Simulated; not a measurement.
At XLVI, 40 electrons, occupied as [Kr] 4d4 (the NIST ground configuration).

Method: scalar-relativistic Kohn-Sham, r2SCAN, spin-polarised, spherical densities, finite nucleus; open shells are filled with parallel spins first (spin-orbit coupling, left out, can overturn this in heavy ions); meta-GGA in the generalised Kohn-Sham scheme; Fermi nuclear charge, rms radius 5.5391 fm; computed with a radial shooting solver on a logarithmic mesh with Libxc functionals.

Energy parts (eV):
| part | energy |
|---|---|
| total | -585133.01 |
| kinetic | 673235.88 |
| electron-nucleus | -1374280.27 |
| Hartree | 124722.83 |
| exchange-correlation | -8811.45 |

Orbitals (lengths in bohr, moments of r in powers of bohr):
\begin{tabular}{lrrrr}
orbital & occ. & eigenvalue (eV) & <1/r> & <r^2> \\ \hline
1s up & 1 & -98142.11 & 107.2 & 0.0003253 \\
1s down & 1 & -98142.10 & 107.2 & 0.0003253 \\
2s up & 1 & -19605.18 & 25.24 & 0.004905 \\
2s down & 1 & -19597.03 & 25.24 & 0.004904 \\
2p up & 3 & -17001.29 & 21.87 & 0.004233 \\
2p down & 3 & -16994.64 & 21.87 & 0.004231 \\
3s up & 1 & -6376.319 & 9.460 & 0.03082 \\
3s down & 1 & -6374.345 & 9.459 & 0.03079 \\
3p up & 3 & -5631.136 & 8.494 & 0.03201 \\
3p down & 3 & -5628.448 & 8.495 & 0.03196 \\
3d up & 5 & -4921.844 & 7.933 & 0.02633 \\
3d down & 5 & -4916.018 & 7.931 & 0.02632 \\
4s up & 1 & -2886.797 & 4.482 & 0.1252 \\
4s down & 1 & -2868.314 & 4.477 & 0.1254 \\
4p up & 3 & -2613.576 & 4.112 & 0.1361 \\
4p down & 3 & -2595.418 & 4.105 & 0.1365 \\
4d up & 4 & -2330.545 & 3.838 & 0.1363 \\
4d down & 0 & -2312.155 & 3.837 & 0.1366 \\
5s up & 0 & -1615.337 & 2.569 & 0.3699 \\
5s down & 0 & -1601.810 & 2.572 & 0.3713 \\
5p up & 0 & -1492.462 & 2.388 & 0.4062 \\
5p down & 0 & -1478.605 & 2.387 & 0.4088 \\
\end{tabular}

The highest occupied level is 4d up at -2330.5 eV. The electron density at the nucleus is 3.807e+06 e/bohr^3 (large components only). Summed over all electrons, <r^2> = 2.166 bohr^2, which gives a Langevin (diamagnetic) susceptibility term of -1.72 x 10^-6 cm^3/mol. For comparison, the ionisation energy in NIST's Atomic Spectra Database is 2373 eV (theoretical). In exact Kohn-Sham theory the highest level is minus the ionisation energy, but local and semilocal functionals leave it too shallow, through self-interaction and a potential that decays too fast; potentials with the right tail come closer. The spin density at the nucleus is -49.9 e/bohr^3 (1s -4.3, 2s -118.6, 3s 32.6, 4s 40.4). Spin moment in Bohr magnetons: 4.

Time and hardware: the run behind this took 0.15 s of wall time on one thread (processor not recorded).
